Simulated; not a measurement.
All-electron atom: Md LXII in [Kr] 4d4.

Calculated with a radial shooting solver on a logarithmic mesh with Libxc functionals: non-relativistic Kohn-Sham, TPSS, spin-polarised, spherical densities, point nucleus; open shells are filled with parallel spins first (spin-orbit coupling, left out, can overturn this in heavy ions); meta-GGA in the generalised Kohn-Sham scheme; relativity is left out, which matters for an element this heavy.

Energy parts (hartree):
part                       energy
total                 -29031.8260
kinetic                29029.4797
electron-nucleus      -63021.5182
Hartree                 5321.3444
exchange-correlation    -361.1319

Orbitals (lengths in bohr, moments of r in powers of bohr; r(90%) holds 90 % of the orbital's charge):
orbital  occ.  eigenvalue (hartree)  r(90%)       <r^4>      <r^2>
1s down     1             -4612.424  0.0266   2.247e-07  0.0002989
1s up       1             -4612.423  0.0266   2.247e-07  0.0002989
2s up       1             -920.8069  0.0953  0.00003445   0.004548
2s down     1             -920.5180  0.0953  0.00003445   0.004548
2p up       3             -897.5245  0.0846  0.00002125   0.003332
2p down     3             -897.3094  0.0845  0.00002124   0.003331
3s up       1             -328.7224   0.220   0.0010000    0.02615
3s down     1             -328.6129   0.220   0.0009962    0.02611
3p up       3             -317.6526   0.212   0.0008535    0.02369
3p down     3             -317.5314   0.212   0.0008505    0.02366
3d up       5             -297.4711   0.189   0.0005256    0.01769
3d down     5             -297.2444   0.189   0.0005247    0.01768
4s up       1             -160.9925   0.412     0.01273    0.09634
4s down     1             -160.3787   0.413     0.01280    0.09661
4p up       3             -155.8024   0.409     0.01222    0.09366
4p down     3             -155.1712   0.409     0.01229    0.09392
4d up       4             -146.6152   0.397     0.01066    0.08590
4d down     0             -145.9554   0.398     0.01073    0.08613

The highest occupied level is 4d up at -3989.6 eV. Virial ratio -V/T = 2.00008. The spin density at the nucleus is -8.62 e/bohr^3 (1s -0.18, 2s -13.56, 3s -13.02, 4s 18.15). Summed over all electrons, <r^2> = 1.500 bohr^2, which gives a Langevin (diamagnetic) susceptibility term of -1.19 x 10^-6 cm^3/mol. The density falls to 0.001 e/bohr^3 at r = 0.78 bohr. For comparison, the ionisation energy in NIST's Atomic Spectra Database is 4109 eV (theoretical). In exact Kohn-Sham theory the highest level is minus the ionisation energy, but local and semilocal functionals leave it too shallow, through self-interaction and a potential that decays too fast; potentials with the right tail come closer. Spin moment in Bohr magnetons: 4. The electron density at the nucleus is 7.468e+05 e/bohr^3.

Timing: the calculation behind this took 0.14 s on one thread (processor not recorded).
